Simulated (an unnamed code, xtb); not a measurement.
# C3H2N2O2S: which of two isomers lies lower

We compare X, `O=C(O)c1ncsn1`, a singlet, with Y, `O=COc1ncns1`, a singlet. Both are isolated molecules in the gas phase, relaxed with PBE0-D3(BJ)/def2-SVP; the shapes shown needn't be the lowest conformers.

X (Å):

```yaml
atoms:
  - { symbol: C, position_ang: [-0.2954, -1.1262, -1.1458] }
  - { symbol: C, position_ang: [0.0643, -1.5154, 0.2554] }
  - { symbol: C, position_ang: [-0.1458, -1.5928, 2.4053] }
  - { symbol: N, position_ang: [-0.6830, -1.1155, 1.3235] }
  - { symbol: N, position_ang: [1.1274, -2.2603, 0.4518] }
  - { symbol: O, position_ang: [0.3311, -1.4519, -2.1149] }
  - { symbol: O, position_ang: [-1.3953, -0.3749, -1.1823] }
  - { symbol: S, position_ang: [1.2664, -2.5212, 2.0693] }
  - { symbol: H, position_ang: [-1.5510, -0.1723, -2.1176] }
  - { symbol: H, position_ang: [-0.5365, -1.4299, 3.4130] }
```

Y (Å):

| atom | x (Å) | y (Å) | z (Å) |
| --- | --- | --- | --- |
| C | -0.2211 | -1.3424 | -1.9444 |
| C | -0.2548 | -1.1086 | 0.3785 |
| C | -0.2228 | -1.1642 | 2.5241 |
| N | -0.4160 | -0.3749 | 1.4321 |
| N | 0.0697 | -2.4277 | 2.3731 |
| O | 0.0494 | -2.5038 | -1.9133 |
| O | -0.3912 | -0.5688 | -0.8533 |
| S | 0.1327 | -2.7609 | 0.7473 |
| H | -0.3718 | -0.7271 | -2.8500 |
| H | -0.3131 | -0.7371 | 3.5264 |

Task: Estimate which is lower in electronic energy at CCSD(T)/def2-SVP + ΔMP2/def2-TZVPP, and by roughly how much.

Result: The CCSD(T)/def2-SVP + ΔMP2/def2-TZVPP calculation puts structure X lower, by 10.4 kcal/mol.

The same difference at several levels:

```json
{"level": "GFN2-xTB", "geometry": "GFN2-xTB", "E(Y) − E(X) (kcal/mol)": "−1.6", "departure from the last row (kcal/mol)": "−12.0", "job, with rough time for the two": "optimisation"}
{"level": "HF/STO-3G", "geometry": "GFN2-xTB", "E(Y) − E(X) (kcal/mol)": "+2.2", "departure from the last row (kcal/mol)": "−8.2", "job, with rough time for the two": "single point, 0.89 s"}
{"level": "r2SCAN-D4/def2-SVP", "geometry": "GFN2-xTB", "E(Y) − E(X) (kcal/mol)": "+10.3", "departure from the last row (kcal/mol)": "−0.1", "job, with rough time for the two": "single point, 5.9 s"}
{"level": "PBE0-D3(BJ)/def2-SVP", "geometry": "PBE0-D3(BJ)/def2-SVP", "E(Y) − E(X) (kcal/mol)": "+9.5", "departure from the last row (kcal/mol)": "−0.9", "job, with rough time for the two": "optimisation, 68 s"}
{"level": "HF/def2-SVP", "geometry": "PBE0-D3(BJ)/def2-SVP", "E(Y) − E(X) (kcal/mol)": "+10.1", "departure from the last row (kcal/mol)": "−0.3", "job, with rough time for the two": "part of the CCSD(T) run"}
{"level": "MP2/def2-SVP", "geometry": "PBE0-D3(BJ)/def2-SVP", "E(Y) − E(X) (kcal/mol)": "+12.9", "departure from the last row (kcal/mol)": "+2.5", "job, with rough time for the two": "part of the CCSD(T) run"}
{"level": "CCSD(T)/def2-SVP", "geometry": "PBE0-D3(BJ)/def2-SVP", "E(Y) − E(X) (kcal/mol)": "+10.8", "departure from the last row (kcal/mol)": "+0.4", "job, with rough time for the two": "single point"}
{"level": "CCSD(T)/def2-SVP + ΔMP2/def2-TZVPP", "geometry": "PBE0-D3(BJ)/def2-SVP", "E(Y) − E(X) (kcal/mol)": "+10.4", "departure from the last row (kcal/mol)": "", "job, with rough time for the two": "single point, 86 s"}
```

As drawn, Y has 1 C–O, 1 C–H in place of 1 C–C, 1 O–H.

GFN2-xTB puts the two in the other order. The largest departure from CCSD(T)/def2-SVP + ΔMP2/def2-TZVPP is that of GFN2-xTB, 12.0 kcal/mol. The last row adds to CCSD(T) the change of the MP2 difference between the two basis sets, here −0.4 kcal/mol.

With thermal terms from frequencies at re-optimised GFN2-xTB minima (ideal gas, soft modes damped towards free rotors, one conformer each, 298.15 K, 1 atm): on the last row, ΔE + ΔZPE = +10.6, ΔH = +10.4, ΔG = +11.0 kcal/mol.

The correlated steps freeze 12 core orbitals. Programs: unnamed code, xtb 6.7.1; the last row on 2 threads of Intel(R) Xeon(R) Processor @ 2.70GHz on a shared host.
